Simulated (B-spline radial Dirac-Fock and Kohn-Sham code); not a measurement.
## Subshell cross sections of Cm, photon energy Al Kα (taken as 1486.9 eV)

System: the free curium atom, [Rn] 5f6 6d1 7s2 7p1 (not the ground configuration).

The run's input, task.json:

```json
{"items": [{
  "Z": 96,
  "q": 0,
  "cfg": [[1, 0, 2], [2, 0, 2], [2, 1, 6], [3, 0, 2], [3, 1, 6], [3, 2, 10], [4, 0, 2], [4, 1, 6], [4, 2, 10], [4, 3, 14], [5, 0, 2], [5, 1, 6], [5, 2, 10], [5, 3, 6], [6, 0, 2], [6, 1, 6], [6, 2, 1], [7, 0, 2], [7, 1, 1]],
  "A": 247,
  "rrms": 5.8153,
  "do": ["binding", "quiet", "photo", "scan"],
  "hv": [21.22, 40.81, 80, 462.0, 1000, 1253.6, 1486.9, 4720.0, 9930.0, 15000, 34300.0, 61600.0, 66800.0, 80000, 176000.0, 188000.0]
}]}
```

Launch: `python xray_run.py task.json out`

Method: independent-particle photoionisation in a Dirac-Hartree-Slater potential with a Latter tail, all multipoles, thresholds from Dirac-Fock ΔSCF. Computed with an atomic code on a B-spline grid. The asymmetry parameter β is from the dipole term alone. Kinetic energies are from the vacuum level. Open shells are spread statistically over j, without multiplet splitting.

The last column is dσ/dΩ = σ/(4π) · [1 + β P₂(cos θ)] at θ = 90° from the polarisation vector of linearly polarised light.

```
  subshell  electrons  binding (eV)  kinetic (eV)  σ (kb)     β  dσ/dΩ (kb/sr)
N3 (4p3/2)          4        1231.5         255.4     117  0.35           7.66
N4 (4d3/2)          4         942.3         544.6     165  0.35           10.9
N5 (4d5/2)          6         888.8         598.1     257  0.74           12.9
N6 (4f5/2)          6         506.3         980.6     370  0.85           16.9
N7 (4f7/2)          8         492.3         994.6     473  0.88           21.0
   O1 (5s)          2         407.3        1079.6    10.9  1.49          0.221
O2 (5p1/2)          2         332.1        1154.8    9.35  1.21          0.293
O3 (5p3/2)          4         259.5        1227.4    35.6  1.20           1.14
O4 (5d3/2)          4         146.2        1340.7    38.1  0.97           1.56
O5 (5d5/2)          6         135.2        1351.7    56.5  1.25           1.69
O6 (5f5/2)       2.57         17.83        1469.1    15.1  1.06          0.565
O7 (5f7/2)       3.43         16.38        1470.5    18.9  1.07          0.699
   P1 (6s)          2         70.54        1416.4    2.57  1.55         0.0465
P2 (6p1/2)          2         45.48        1441.4    1.95  1.35         0.0509
P3 (6p3/2)          4         32.45        1454.4    6.23  1.28          0.178
P4 (6d3/2)        0.4          7.80        1479.1   0.351  1.04         0.0134
P5 (6d5/2)        0.6          7.22        1479.7   0.485  1.30         0.0135
   Q1 (7s)          2          7.64        1479.3   0.326  1.55        0.00578
Q2 (7p1/2)       0.33          4.39        1482.5  0.0252  1.36       0.000639
Q3 (7p3/2)       0.67          3.53        1483.4  0.0604  1.29        0.00170
```

Branching ratios of the spin-orbit partners (statistical value in brackets): 4d 1.55 (1.50), 4f 1.28 (1.33), 5p 3.81 (2.00), 5d 1.48 (1.50), 5f 1.26 (1.33), 6p 3.19 (2.00), 6d 1.38 (1.50), 7p 2.40 (2.00).
